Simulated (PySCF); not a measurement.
Structure with atom numbers: `[F:1][C:2]([F:3])=[C:4]([F:5])[C@@:6]1([F:7])[C@@H:8]2[CH2:9][C@H:10]12`; H(Xn) means a hydrogen on atom n. Ha(C9) is cis to C6 on the ring; Hb(C9) is trans to C6 on the ring.

Geometry: GFN2-xTB; GIAO shifts from PySCF, gas phase, non-relativistic, averaged over equivalent atoms.

At HSE06/MINI (54 basis functions, 9.7 s wall time on 1 thread of an Arm Neoverse V2, shared host):
| atoms | δ (ppm) |
| --- | --- |
| F1 | -65.4 |
| F3 | -71.6 |
| F5 | -141.4 |
| F7 | -231.0 |
| C2 | 122.9 |
| C4 | 101.6 |
| C6 | 66.7 |
| C9 | 21.7 |
| C8/C10 | 8.7 |
| H(C8)/H(C10) | 2.54 |
| Hb(C9) | 1.95 |
| Ha(C9) | 1.92 |

Referencing at the same level of theory: 19F (σref 236.66) against CFCl3; 13C (σref 226.10), 1H (σref 30.71) against TMS.

What do these become at wB97X/6-31G*?

Answers


```json
{"atoms": "F1", "δ at wB97X/6-31G*": "-84.9", "change": "-19.5"}
{"atoms": "F3", "δ at wB97X/6-31G*": "-100.7", "change": "-29.1"}
{"atoms": "F5", "δ at wB97X/6-31G*": "-180.1", "change": "-38.7"}
{"atoms": "F7", "δ at wB97X/6-31G*": "-216.0", "change": "+15.0"}
{"atoms": "C2", "δ at wB97X/6-31G*": "153.8", "change": "+30.9"}
{"atoms": "C4", "δ at wB97X/6-31G*": "124.0", "change": "+22.4"}
{"atoms": "C6", "δ at wB97X/6-31G*": "87.1", "change": "+20.4"}
{"atoms": "C9", "δ at wB97X/6-31G*": "18.5", "change": "-3.2"}
{"atoms": "C8/C10", "δ at wB97X/6-31G*": "16.7", "change": "+8.0"}
{"atoms": "H(C8)/H(C10)", "δ at wB97X/6-31G*": "2.50", "change": "-0.04"}
{"atoms": "Hb(C9)", "δ at wB97X/6-31G*": "1.56", "change": "-0.39"}
{"atoms": "Ha(C9)", "δ at wB97X/6-31G*": "1.70", "change": "-0.22"}
```

Chemical shifts δ = σref − σ; 19F (213.63 ppm) vs CFCl3; 13C (198.67 ppm), 1H (32.54 ppm) vs TMS, all at this level.

The largest change is at F5 (vinylic fluorine). Cost: 148 basis functions, 21 s wall time on 1 thread of an Arm Neoverse V2, shared host. The order of the carbon signals is the same at both levels.

Unscaled 19F shifts against computed CFCl3 carry errors that often reach 10 to 50 ppm.
